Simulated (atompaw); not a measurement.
# lawrencium PAW (atompaw): all-electron and pseudo phase curves

Lr, PAW, made with atompaw 4.2.0.5 (LDA (PW92), scalar-relativistic). Core [Xe] 4f14 5d10, reference 5f14 6s2 6p6 6d0 7s1.75 7p1.25. Waves: 6s (bound): rc 1.85 bohr; 7s (bound): rc 2.95 bohr; 6p (bound): rc 2.45 bohr; 7p (bound): rc 2.95 bohr; 6d (bound, empty): rc 2.55 bohr; 6d channel at 0.65 Ry: rc 2.95 bohr; 5f (bound): rc 1.05 bohr; 5f channel at 0.1 Ry: rc 1.05 bohr. Local part: vpsmatchnc scheme with l = 4 at 1 Ry, radius 2.80 bohr. Core correction: smooth core density matched at 2.45 bohr. Augmentation charge: sinc compensation charge, radius 2.70 bohr; PAW radius 2.95 bohr; waves and projectors: custom rrkj vanderbiltortho.

The phase is arctan(r·u′/u) with u = r·R(r), unwrapped; energies in Ry, scanned from -7 to 5 Ry. A pole is an energy at which the radial function vanishes at the test radius. The pseudo phase is shifted by a multiple of π to meet the all-electron one at the reference energy, and phase errors are pseudo minus all-electron; the curves can meet again beyond the range given. Levels narrower than the energy grid can be missing from the lists of poles. Where the grid stepped over a known ghost or core level, its pole and its step of π were put in at the level’s energy.

Q: For each channel, where are the poles, and over which energies does the pseudopotential scatter like the atom?

A:

| channel | radius (bohr) | reference energy (Ry) | poles, all-electron | poles, pseudo | unbroken range about the reference energy with phases within 0.05 rad | phase error 1 Ry above the reference energy (rad) |
| --- | --- | --- | --- | --- | --- | --- |
| s | 2.95 | -0.52 | -5.45, 1.33 | -5.45, 0.96, 3.35 | below 0.9 | -0.026 |
| p | 2.95 | -0.16 | -2.33, 3.32 | -2.33, 1.92 | below 0.4 | -0.154 |
| d | 2.95 | -0.26 | 0.49 | -0.65, 0.49 | -0.7 to 2.4 | +0.000 |
| f | 2.95 | -1.10 | -1.08, 3.49 | -1.08, 3.52 | the whole range | +0.000 |

Note: ghost state, extra bound levels that the all-electron valence spectrum of the same l lacks: d at -8.9 eV. A true bound ghost makes a file unfit for plane-wave use.

Phases in the f channel:

```
E (Ry)  all-electron  pseudo
 -7.00         1.447   1.447
 -6.76         1.445   1.445
 -6.52         1.443   1.443
 -6.28         1.441   1.441
 -6.04         1.438   1.438
 -5.80         1.436   1.436
 -5.56         1.433   1.433
 -5.32         1.430   1.430
 -5.08         1.427   1.427
 -4.84         1.424   1.424
 -4.60         1.421   1.421
 -4.36         1.417   1.417
 -4.12         1.413   1.413
 -3.88         1.409   1.409
 -3.64         1.404   1.404
 -3.40         1.399   1.399
 -3.16         1.393   1.393
 -2.92         1.387   1.387
 -2.68         1.380   1.380
 -2.44         1.372   1.372
 -2.20         1.363   1.363
 -1.96         1.352   1.352
 -1.72         1.338   1.338
 -1.48         1.316   1.316
 -1.24         1.253   1.253
 -1.00        -1.745  -1.745
 -0.76        -1.818  -1.818
 -0.52        -1.851  -1.851
 -0.28        -1.884  -1.884
 -0.04        -1.923  -1.923
  0.20        -1.973  -1.973
  0.44        -2.043  -2.043
  0.68        -2.151  -2.150
  0.92        -2.330  -2.329
  1.16        -2.661  -2.659
  1.40        -3.232  -3.228
  1.64        -3.825  -3.820
  1.88        -4.179  -4.176
  2.12        -4.371  -4.368
  2.36        -4.485  -4.482
  2.60        -4.561  -4.558
  2.84        -4.615  -4.612
  3.08        -4.657  -4.654
  3.32        -4.691  -4.688
  3.56        -4.721  -4.718
  3.80        -4.749  -4.744
  4.04        -4.775  -4.770
  4.28        -4.802  -4.795
  4.52        -4.830  -4.822
  4.76        -4.863  -4.851
  5.00        -4.902  -4.886
```

Cost: the atompaw run behind this needed 43 s on one thread (processor not recorded).
